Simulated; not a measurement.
Isolated molecules relaxed with PBE0-D4/def2-TZVP; ΔE leaves out vibrations. CCSD(T)/CBS is the MP2 limit (def2-TZVPP, def2-QZVPP) plus CCSD(T) − MP2 in def2-TZVPP, frozen cores. This one scheme is used for every species. DFT in def2-TZVPP. B3LYP here is the variant with VWN-RPA as its local correlation; programs differ in this. Elements past krypton have def2 core potentials. For I outer-core shells are correlated without core-valence functions, which leaves a few kJ/mol of doubt a bond. Each species was taken in one conformer, which may not be the lowest.

Consider the substitution at a C–B bond: `CBC(C)=O` + HI → `CC(=O)I` + `BC`.

`CBC(C)=O`:

Cartesian coordinates in Å:
```
C -0.980 0.411 1.582
B -0.140 -0.607 0.759
C 0.822 -0.154 -0.386
C 0.618 0.007 -1.853
O 1.889 0.072 0.168
H -2.030 0.248 1.294
H -0.941 0.216 2.657
H -0.747 1.460 1.394
H -0.126 -1.772 1.040
H 0.295 -0.947 -2.282
H 1.533 0.346 -2.340
H -0.192 0.721 -2.033
```

HI:

Z-matrix (Å, degrees):
```
I
H 1 1.610
```

`CC(=O)I`:

```xyz
7

C     0.150    0.699   -0.121
C     0.034   -0.788   -0.152
O     0.509   -1.535   -0.925
I    -1.199   -1.548    1.502
H     0.770    1.031   -0.955
H    -0.848    1.137   -0.181
H     0.584    1.005    0.832
```

`BC`:

Z-matrix (Å, degrees):
```
C
B 1 1.548
H 1 1.091 2 115.2
H 1 1.105 2 103.3 3 -114.8
H 1 1.091 2 115.2 3 130.4
H 2 1.199 1 120.9 3 -157.0
H 2 1.199 1 120.9 3 26.7
```

| level | ΔE (kJ/mol) | difference from CCSD(T)/CBS |
| --- | --- | --- |
| PBE-D4 | 1.3 | -3.2 |
| r2SCAN-D4 | -0.5 | -5.0 |
| B3LYP-D4 | 1.6 | -2.9 |
| ωB97X-V | 11.3 | 6.8 |
| PBE | 1.6 | -2.9 |
| MP2/def2-TZVPP | -3.5 | -8.0 |
| CCSD(T)/def2-TZVPP | 8.4 | 3.9 |
| MP2/def2-QZVPP | -5.9 | -10.4 |
| SCS-MP2/def2-QZVPP | -3.0 | -7.5 |
| CCSD/CBS(def2) | 9.1 | 4.6 |
| CCSD(T)/CBS | 4.5 | 0 |

Largest T1 diagnostic among the species: 0.017.

From PBE to PBE0 (25 % exact exchange), in def2-TZVPP and without D4, ΔE moves by +4.7 kJ/mol. In def2-TZVPP, CCSD(T) changes the Hartree–Fock value by −5.9 kJ/mol (the triples alone add −4.6 kJ/mol) and MP2 changes it by −17.8 kJ/mol.

CCSD(T)/CBS has its own doubt, a few kJ/mol and more with outer-core shells, so smaller differences from it don't rank the levels.

Wall-clock times of runs on species here (2 to 12 atoms): PBE0-D4/def2-TZVPP single point (4 runs), 0.35 to 3.9 s each on 2 to 4 threads; B3LYP-D4/def2-TZVPP single point (4 runs), 0.4 to 6.5 s each on 2 to 4 threads; wB97X-V/def2-TZVPP single point (4 runs), 0.9 to 11 s each on 2 to 4 threads; CCSD(T)/def2-QZVPP single point (2 runs), 2.6 to 6.5 s each on 2 threads, plus one NVIDIA H100 GPU for one of the runs; MP2/def2-QZVPP single point (2 runs), 10 to 36 s each on 4 threads; PBE0-D4/def2-TZVP vibrational analysis (3 runs), 3.6 to 61 s each on 2 to 4 threads. They ran on Arm Neoverse N1 or Arm Neoverse V1 (where recorded). Some hosts and some GPUs were shared, and the program was a development build.
